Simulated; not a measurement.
The numbers below are computed, except where a source is named.
Species: Ac42+. Configuration: [Kr] 4d9.75 4f1 5f0.25 (fractional occupations, a model configuration).

Code: a radial shooting solver on a logarithmic mesh with Libxc functionals. Model: Dirac Kohn-Sham, BP86, spin-unpolarised, spherical densities, finite nucleus; open shells fill j = l - 1/2 first; Fermi nuclear charge, rms radius 5.6697 fm.

Energy parts (hartree):
part                       energy
total                 -24686.2947
kinetic                29906.5667
electron-nucleus      -60058.1714
Hartree                 5843.2872
exchange-correlation    -377.9772

Orbitals (lengths in bohr, moments of r in powers of bohr):
orbital,occ.,eigenvalue (hartree),<r^2>
1s1/2,2,-3990.506,0.0002874
2s1/2,2,-790.5139,0.004257
2p1/2,2,-764.4699,0.002951
2p3/2,4,-645.0341,0.004120
3s1/2,2,-246.5613,0.02720
3p1/2,2,-234.7531,0.02448
3p3/2,4,-207.1033,0.03040
3d3/2,4,-188.1458,0.02289
3d5/2,6,-182.4358,0.02446
4s1/2,2,-104.6001,0.1144
4p1/2,2,-99.32526,0.1126
4p3/2,4,-90.96025,0.1329
4d3/2,4,-82.59115,0.1263
4d5/2,5.75,-80.90480,0.1320
4f5/2,1,-70.74960,0.1103
4f7/2,0,-70.25120,0.1125
5f5/2,0.25,-41.95842,0.4306
5f7/2,0,-41.75092,0.4359

The highest occupied level is 5f5/2 at -1141.7 eV. The configuration is held as typed, so some empty levels lie below it. Summed over all electrons, <r^2> = 2.963 bohr^2, which gives a Langevin (diamagnetic) susceptibility term of -2.35 x 10^-6 cm^3/mol. The electron density at the nucleus is 4.844e+06 e/bohr^3.

Time and hardware: the calculation behind this took 0.1 s on one thread (processor not recorded).
